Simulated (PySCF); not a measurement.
Cartesian coordinates in Å; atom numbers follow the order of the lines, from 1:
```xyz
17

Ga    0.0235    0.0107   -2.5832
As   -0.0091   -0.0031   -0.0375
C     0.7155    1.5797    0.8186
C    -1.7454   -0.1666    0.8133
C     0.9966   -1.4245    0.8178
H     0.6708    1.4944    1.9138
H     0.1390    2.4558    0.4910
H     1.7590    1.7111    0.4999
H    -2.3779    0.6755    0.4996
H    -2.2186   -1.1008    0.4801
H    -1.6494   -0.1696    1.9086
H     0.6010   -2.3935    0.4835
H     2.0479   -1.3519    0.5072
H     0.9275   -1.3537    1.9129
H     1.5937    0.0029   -2.7878
H    -0.7444    1.3725   -2.8292
H    -0.7582   -1.3394   -2.8484
```

Geometry: PBE0-D3(BJ)/def2-SVP; GIAO shifts from PySCF 2.14.0 with density-fitted response routines, gas phase, non-relativistic, averaged over equivalent atoms.

At B3LYP/pcSseg-1 (pcSseg-2 on Ga) (215 basis functions, 110 s wall time (98 s CPU) on 1 thread of an Intel Xeon, shared host):
```json
{"atoms": "Ga1", "δ (ppm)": "203.8"}
{"atoms": "As2", "δ (ppm)": "547.6"}
{"atoms": "C3/C4/C5", "δ (ppm)": "13.3"}
{"atoms": "H15/H16/H17", "δ (ppm)": "3.73"}
{"atoms": "H6/H7/H8/H9/H10/H11/H12/H13/H14", "δ (ppm)": "1.09"}
```

Chemical shifts δ = σref − σ; $^{71}$Ga (1798.95 ppm) vs [Ga(H2O)6]3+; $^{75}$As (1863.78 ppm) against AsH3; $^{13}$C (179.24 ppm) and $^{1}$H (31.38 ppm) vs TMS, all at this level.

**Question.** What do these become at PBE0/pcSseg-1 (pcSseg-2 on Ga)?

**Answer.** 
| atoms | δ at PBE0/pcSseg-1 (pcSseg-2 on Ga) | change |
| --- | --- | --- |
| Ga1 | 191.0 | -12.8 |
| As2 | 531.6 | -16.0 |
| C3/C4/C5 | 12.3 | -1.0 |
| H15/H16/H17 | 3.73 | +0.00 |
| H6/H7/H8/H9/H10/H11/H12/H13/H14 | 1.09 | +0.00 |

Chemical shifts δ = σref − σ; [Ga(H2O)6]3+ for $^{71}$Ga (σ = 1817.03 ppm); AsH3 for $^{75}$As (σ = 1910.42 ppm); $^{13}$C (σ = 184.41 ppm), $^{1}$H (σ = 31.27 ppm) against TMS, all at this level.

The largest change is at As2 (arsenic bonded to 3 C, Ga). Cost: 215 basis functions, 2.9 min wall time (2.5 min CPU) on 1 thread of an Intel Xeon, shared host.

Relativistic effects, spin–orbit coupling among them, are left out; they matter for As, Ga and for the light atoms bonded to it.
